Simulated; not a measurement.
Values are calculated unless marked as measured or tabulated.
Species: the americium ion Am35+. Configuration: [Kr] 4d10 4f14 (the NIST ground configuration). Level of theory: scalar-relativistic Kohn-Sham, r2SCAN, spin-unpolarised, spherical densities, finite nucleus; meta-GGA in the generalised Kohn-Sham scheme; Fermi nuclear charge, rms radius 5.9048 fm (a radial shooting solver on a logarithmic mesh with Libxc functionals).

Unscreened Slater integrals over Kohn-Sham orbitals (cm^-1). Empty in this configuration: 5s.

integral,value
"F0(4f,4f)",623630
"F2(4f,4f)",327240
"F4(4f,4f)",212720
"F6(4f,4f)",155360
"F0(4f,4d)",603480
"F2(4f,4d)",301640
"F4(4f,4d)",196020
"G1(4f,4d)",322620
"G3(4f,4d)",217960
"G5(4f,4d)",158740
"F0(4f,4p)",611210
"F2(4f,4p)",310040
"G2(4f,4p)",255880
"G4(4f,4p)",184780
"F0(4f,4s)",634790
"G3(4f,4s)",231440
"F0(4f,5s)",413680
"G3(4f,5s)",48276
"F0(4d,4d)",593920
"F2(4d,4d)",303560
"F4(4d,4d)",205700
"F0(4d,4p)",600500
"F2(4d,4p)",308790
"G1(4d,4p)",388000
"G3(4d,4p)",246620
"F0(4d,4s)",620900
"G2(4d,4s)",309170
"F0(4d,5s)",410650
"G2(4d,5s)",50296
"F0(4p,4p)",608600
"F2(4p,4p)",317770
"F0(4p,4s)",629460
"G1(4p,4s)",420860
"F0(4p,5s)",412810
"G1(4p,5s)",41724
"F0(4s,4s)",653610
"F0(4s,5s)",418670
"G0(4s,5s)",29485
"F0(5s,5s)",345980

Time and hardware: the calculation behind this took 0.08 s (wall time) on one thread (processor not recorded).
